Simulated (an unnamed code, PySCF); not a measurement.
Complex: hydrogen isocyanide (SMILES [C-]#[NH+]) (first 3 atoms) with hydrogen isocyanide (SMILES [C-]#[NH+]); geometry from B3LYP-D3(BJ)/def2-TZVP.
(charge 0, multiplicity 1):
```xyz
6

C     -0.2166     0.3936    -1.1305
N     -0.1158     0.3302     0.0263
H     -0.0279     0.2747     1.0361
C      0.1490     0.1636     3.0787
N      0.2492     0.1013     4.2313
H      0.3356     0.0476     5.2247
```

Monomers are frozen at their geometry in the pair; levels with a basis set take the counterpoise correction. Rows marked so take none.

Frozen-core correlation. Rows in 6-31G* carry no dispersion term and start afresh at each structure (6-31G* with six Cartesian d functions).

Codes used: unnamed code; PySCF for 6-31G* rows, M06-2X, the dispersion terms.

```json
[
 {"level": "HF/6-31G* (no counterpoise)", "interaction energy (kJ/mol)": "-26.5"},
 {"level": "HF/aug-cc-pVTZ", "interaction energy (kJ/mol)": "-20.5"},
 {"level": "SVWN5/def2-TZVPPD", "interaction energy (kJ/mol)": "-43.6"},
 {"level": "r2SCAN-D3(BJ)/def2-TZVPPD", "interaction energy (kJ/mol)": "-30.9"},
 {"level": "B3LYP/6-31G* (no counterpoise)", "interaction energy (kJ/mol)": "-38.5"},
 {"level": "PBE0-D3(BJ)/def2-TZVPPD", "interaction energy (kJ/mol)": "-33.6"},
 {"level": "M06-2X/def2-TZVPPD", "interaction energy (kJ/mol)": "___"},
 {"level": "B2PLYP-D4/def2-TZVPPD", "interaction energy (kJ/mol)": "___"},
 {"level": "SCS-MP2/aug-cc-pVQZ", "interaction energy (kJ/mol)": "-31.2"}
]
```

Problem. What belongs in the gaps?

Solution. 
- M06-2X/def2-TZVPPD, interaction energy (kJ/mol): -28.3
- B2PLYP-D4/def2-TZVPPD, interaction energy (kJ/mol): -32.2
